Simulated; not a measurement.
The numbers below are computed, except where a source is named.
Ionisation ladder of aluminium, from Al to Al12+. Each ion is in the ground configuration listed by NIST, and IE = E(next ion) - E(this ion), with E = 0 for the bare nucleus. Level of theory: scalar-relativistic Kohn-Sham, PBE, spin-polarised, spherical densities, finite nucleus; open shells are filled with parallel spins first; Fermi nuclear charge, rms radius 3.061 fm (a radial shooting solver on a logarithmic mesh with Libxc functionals).

\begin{tabular}{lrrrrrrrr}
species & configuration & E (hartree) & IE, Delta-SCF (eV) & -e(HOMO) (eV) & HOMO & IE, NIST (eV) & kind & error (eV) \\ \hline
Al & [Ne] 3s2 3p1 & -242.69163 & 5.954 & 3.010 & 3p up & 5.986 & exp. & -0.032 \\
Al+ & [Ne] 3s2 & -242.47283 & 18.793 & 14.811 & 3s & 18.829 & exp. & -0.036 \\
Al2+ & [Ne] 3s1 & -241.78221 & 28.875 & 24.484 & 3s up & 28.448 & exp. & +0.427 \\
Al3+ & [Ne] & -240.72108 & 120.34 & 104.14 & 2p & 119.99 & exp. & +0.3 \\
Al4+ & [He] 2s2 2p5 & -236.29875 & 154.28 & 136.96 & 2p down & 153.83 & semi-emp. & +0.5 \\
Al5+ & [He] 2s2 2p4 & -230.62896 & 190.03 & 171.93 & 2p down & 190.49 & semi-emp. & -0.5 \\
Al6+ & [He] 2s2 2p3 & -223.64550 & 242.59 & 221.65 & 2p up & 241.8 & semi-emp. & +0.8 \\
Al7+ & [He] 2s2 2p2 & -214.73051 & 285.76 & 263.89 & 2p up & 284.6 & semi-emp. & +1.1 \\
Al8+ & [He] 2s2 2p1 & -204.22919 & 330.28 & 307.88 & 2p up & 330.21 & semi-emp. & +0.1 \\
Al9+ & [He] 2s2 & -192.09176 & 396.51 & 378.54 & 2s & 398.7 & semi-emp. & -2.1 \\
Al10+ & [He] 2s1 & -177.52016 & 443.13 & 424.72 & 2s up & 442.01 & theory & +1.1 \\
Al11+ & [He] & -161.23537 & 2085.0 & 2007.6 & 1s & 2086.0 & theory & -1.0 \\
Al12+ & 1s1 & -84.61346 & 2302.4 & 2221.6 & 1s up & 2304.1 & theory & -1.7 \\
\end{tabular}

Reference values: NIST Atomic Spectra Database (exp. = measured, semi-emp. = semi-empirical, theory = theoretical value adopted there). The ionisation energy per charge of the ion left behind rises most, in proportion, at Al11+ ([He]), from 40.285 to 173.75 eV. Against the entries that are not theoretical the mean signed error is +0.1 % and the largest +1.5 %. Open shells are spherical and high-spin; term and fine-structure splittings are not resolved.

Cost: 13 timed runs behind this took 0.03 to 0.14 s of wall time each (median 0.08 s), on one thread (processor not recorded).
